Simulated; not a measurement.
Valence configurations of Es+ (all share [Rn]). Method: scalar-relativistic Kohn-Sham, BLYP, spin-polarised, spherical densities, finite nucleus; open shells are filled with parallel spins first (spin-orbit coupling, left out, can overturn this in heavy ions); Fermi nuclear charge, rms radius 5.85 fm (estimated from 0.836 A^(1/3) + 0.57 fm); computed with a radial shooting solver on a logarithmic mesh with Libxc functionals. Energies are relative to 5f11 7s1; eigenvalues in eV for spin up.

\begin{tabular}{lrrrrrr}
valence & E (eV) & moment (Bohr magnetons) & e(5f) & e(6d) & e(7p) & e(7s) \\ \hline
5f11 7s1 & 0.000 & 4 & -11.807 & - & - & -9.793 \\
5f12 & 1.136 & 2 & -6.760 & - & - & - \\
5f10 7s2 & 2.832 & 4 & -17.792 & - & - & -10.956 \\
5f11 6d1 & 3.205 & 4 & -10.897 & -6.090 & - & - \\
5f11 7p1 & 4.529 & 4 & -13.502 & - & -6.187 & - \\
5f10 6d1 7s1 & 4.705 & 6 & -16.399 & -8.063 & - & -10.734 \\
5f9 6d1 7s2 & 11.005 & 6 & -22.672 & -10.107 & - & -11.810 \\
5f9 6d2 7s1 & 11.869 & 8 & -21.063 & -9.375 & - & -11.469 \\
5f9 6d1 7s1 7p1 & 15.620 & 8 & -24.184 & -11.482 & -7.252 & -13.062 \\
5f9 7s1 7p2 & 20.344 & 8 & -27.336 & - & -8.309 & -14.553 \\
\end{tabular}

NIST lists [Rn] 5f11 7s1 as the ground configuration; this level of theory agrees among the configurations tried. The energies are those of spherical high-spin densities, not of single terms.

Timing: 10 timed runs behind this took 0.35 to 0.37 s of wall time each (median 0.35 s), on one thread (processor not recorded).
